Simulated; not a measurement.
Input (RPA@PBE/cc-pVTZ):

Input:
```yaml
crystal:
  periodic: [false, false, false]
  atoms:
    - {symbol: C, position_ang: [-0.00000000, -0.00000000, -1.23960541]}
    - {symbol: N, position_ang: [0.00000000, 0.00000000, 0.00000000]}
    - {symbol: C, position_ang: [0.00000000, 0.00000000, 1.23960541]}
basis:
  gaussian:
    orbitals: cc-pVTZ
hamiltonian:
  xc: pbe
magnetization: {spin_polarized: true, initial_magnetization: 1}
correlation: {method: rpa, electrons: outside_noble_gas}
```

End of the output:

```
integrals: 0.04 GiB planned
547 factors; integrals over basis functions are off by at most 1.0e-3 eV
mean field: 0.21 GiB planned
mean field evaluation 1: about -3551.6299 eV, gradient 2.9e1 eV
mean field evaluation 2: about -3551.6280 eV, gradient 2.9e1 eV
mean field evaluation 4: about -3554.2845 eV, gradient 1.1e1 eV
mean field evaluation 8: about -3554.7890 eV, gradient 3.2e-2 eV
mean field evaluation 16: about -3554.7890 eV, gradient 3.6e-6 eV
mean field evaluation 32: about -3554.5557 eV, gradient 1.6e0 eV
mean field -3554.78901720 eV, -130.6360868595 hartree, gradient 1.0e-6 eV, S^2 0.758468; 4 other end points of the search recorded, 0 dependent functions left out
3 core orbitals not correlated
reference -3538.32984998 eV, -130.0312236208 hartree; 7, 6 occupied and 80, 81 virtual orbitals, 547 factors
Total energy: -3557.32357908 eV, -130.7292302908 hartree
```
